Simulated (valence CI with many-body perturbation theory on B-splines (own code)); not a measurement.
**Db XLI: one-electron terms**

Level of theory: relativistic CI+MBPT: five valence electrons over a frozen Dirac-Fock core [Kr] 4d10 4f14, radial functions for each j: 9 s, 9 p, 8 d, 6 f, 3 g, 1 h, with the one-electron correlation potential Σ1, the two-electron term Σ2, the three-electron term Σ3, Breit, model QED; selected CI, second order for the rest (own B-spline code, finite nucleus).

The last digits are not significant, and no measured levels were compared; by estimate large intervals hold to a few tenths of a per cent, small ones and those within an open d or f shell to about a per cent. The list stops below the first excitations out of the core. The start configuration was taken from a lighter ion of the sequence.

These are the spectroscopic orbitals of the CI (the correlating ones are not listed), shaped by the core and the other valence electrons. h is the expectation value of the core's Dirac-Fock operator, without the valence repulsion; Σ1 is computed up to l = 3 at one energy for each symmetry, that of its lowest orbital but kept below the first core excitation, so for empty shells it is not the orbital's own correlation shift; Breit and QED include the response of the core.

| Orbital | h (hartree) | Σ1 (cm⁻¹) | Breit (cm⁻¹) | QED (cm⁻¹) | ⟨r⟩ (bohr) |
| --- | --- | --- | --- | --- | --- |
| 5s1/2 | -72.401 | -27195 | 17591 | 13310 | 0.4832 |
| 6s1/2 | -44.616 | -9424 | 8044 | 6171 | 0.7878 |
| 7s1/2 | -30.347 | -4549 | 4275 | 3352 | 1.167 |
| 8s1/2 | -22 | -2608 | 2591 | 2040 | 1.617 |
| 5p1/2 | -68.81 | -27634 | 26662 | 2415 | 0.4889 |
| 6p1/2 | -42.774 | -9615 | 12247 | 1120 | 0.8041 |
| 7p1/2 | -29.288 | -4732 | 6556 | 621 | 1.191 |
| 8p1/2 | -21.335 | -2739 | 4017 | 382 | 1.649 |
| 5p3/2 | -62.129 | -19962 | 11621 | 2605 | 0.5451 |
| 6p3/2 | -39.507 | -7667 | 5593 | 1264 | 0.8739 |
| 7p3/2 | -27.428 | -3947 | 3692 | 719 | 1.274 |
| 8p3/2 | -20.173 | -2343 | 2302 | 449 | 1.747 |
| 5d3/2 | -56.647 | -18149 | 9513 | -441 | 0.5581 |
| 6d3/2 | -36.635 | -7388 | 4711 | -211 | 0.9044 |
| 7d3/2 | -25.742 | -3952 | 2738 | -120 | 1.320 |
| 5d5/2 | -55.446 | -16590 | 6272 | 57.9 | 0.5723 |
| 6d5/2 | -36.022 | -6879 | 3102 | 35.4 | 0.9212 |
| 7d5/2 | -25.383 | -3703 | 1850 | 22.7 | 1.340 |
| 5f5/2 | -48.778 | -14765 | 3249 | -496 | 0.5871 |
| 6f5/2 | -32.589 | -6473 | 1756 | -260 | 0.9567 |
| 5f7/2 | -48.445 | -14105 | 1637 | -281 | 0.5925 |
| 6f7/2 | -32.411 | -6173 | 842 | -147 | 0.9629 |
| 5g7/2 | -42.219 |  | 820 | -124 | 0.5898 |
| 5g9/2 | -42.168 |  | 44.1 | -64.2 | 0.5915 |

Among the shells of the start configuration 5s2 5p3, Σ1 is largest in size for 5p1/2, where it is 0.18 % of h.

Lowest root of each symmetry, sizes in configuration state functions:

```
  J  Parity  Roots  Reference  Variational  Second order  Change by selected CI (cm⁻¹)  Change by second order (cm⁻¹)
1/2    even      3         62        22978        368112                        -11889                            -26
3/2    even      4        104        35391        685262                        -13523                            -13
5/2    even      4        118        39995        789054                        -14117                            -27
7/2    even      2        101        38703        806212                        -11568                            -45
1/2     odd      2         30        21185        286938                        -12198                            -16
3/2     odd      3         47        19907        482202                        -11187                            -14
5/2     odd      2         44        25800        823821                        -10837                            -28
```

Run time: the run behind this took 4.2 min on one thread of Arm Neoverse N1. The host was shared with other jobs.
